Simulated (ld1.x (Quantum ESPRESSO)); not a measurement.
**Configuration tests for lanthanum (TM)**

lanthanum, norm-conserving Troullier–Martins (Kleinman–Bylander form), made with ld1.x (Quantum ESPRESSO) 7.5 (PBE, scalar-relativistic). Core [Kr], reference 4d10 4f0 5s2 5p6 5d1 6s1.5 6p0 (charge +0.5). Waves: 5p (bound): rc 1.65 bohr; 4d (bound): rc 0.95 bohr; 4f (bound, empty): rc 0.90 bohr; 5s (bound): rc 2.55 bohr. Local part: the s channel. Core correction: none.

Occupied shells without a wave of their own: 5d, 6s. They enter only through the test configuration that unscreens the potential.

Energies are relative to the spin-unpolarised reference configuration 4d10 4f0 5s2 5p6 5d1 6s1.5 6p0; without spin polarisation the order of configurations can differ from experiment. Not all tests gave a result: 2 of 7 tests not solved or not reliable. Left out of the table: 4d10 4f1 5s2 5p6 5d0 6s2 6p0 (solver errors, printed error -1498 eV); 4d10 4f1 5s2 5p6 5d1 6s0 6p0 (solver errors, printed error -9.2 eV).

```json
{"valence configuration": "4d10 4f0 5s2 5p6 5d1 6s2 6p0", "charge": "0", "ΔE all-electron (eV)": "-2.399", "error AE − PS (meV)": "+551"}
{"valence configuration": "4d10 4f0 5s2 5p6 5d1 6s1 6p0", "charge": "+1", "ΔE all-electron (eV)": "3.566", "error AE − PS (meV)": "-732"}
{"valence configuration": "4d10 4f0 5s2 5p6 5d1 6s0 6p0", "charge": "+2", "ΔE all-electron (eV)": "14.455", "error AE − PS (meV)": "-2947"}
{"valence configuration": "4d10 4f0 5s2 5p6 5d1 6s0 6p1", "charge": "+1", "ΔE all-electron (eV)": "6.525", "error AE − PS (meV)": "-2437"}
{"valence configuration": "4d10 4f0 5s2 5p6 5d1.5 6s1.5 6p0", "charge": "0", "ΔE all-electron (eV)": "-2.052", "error AE − PS (meV)": "-262"}
```

Levels in the configuration 4d10 4f0 5s2 5p6 5d1 6s1 6p0:

| level | all-electron (eV) | pseudo (eV) |
| --- | --- | --- |
| 4d | -109.700 | -110.350 |
| 5s | -44.742 | -45.204 |
| 5p | -28.201 | -28.593 |
| 5d | -8.509 | -8.040 |
| 6s | -8.343 | -10.020 |

These tests converged, but a pseudo level misses the all-electron one widely, so the file describes the atom poorly there or has found another state: 4d10 4f0 5s2 5p6 5d1 6s1 6p0: 6s by 1.7 eV; 4d10 4f0 5s2 5p6 5d1 6s0 6p0: empty 6s by 2.8 eV (a node warning on the way); 4d10 4f0 5s2 5p6 5d1 6s0 6p1: empty 6s by 2.3 eV; 4d10 4f0 5s2 5p6 5d1.5 6s1.5 6p0: 6s by 1.1 eV. The 5d, 6s levels have no wave, so the channel is fitted at the deeper level alone: the likely source of the large errors.

The potential misses its own reference levels by up to 1.3 eV, so it is not fit for use.

Time and hardware: the run behind this took 3.4 s of wall time on one thread (processor not recorded).
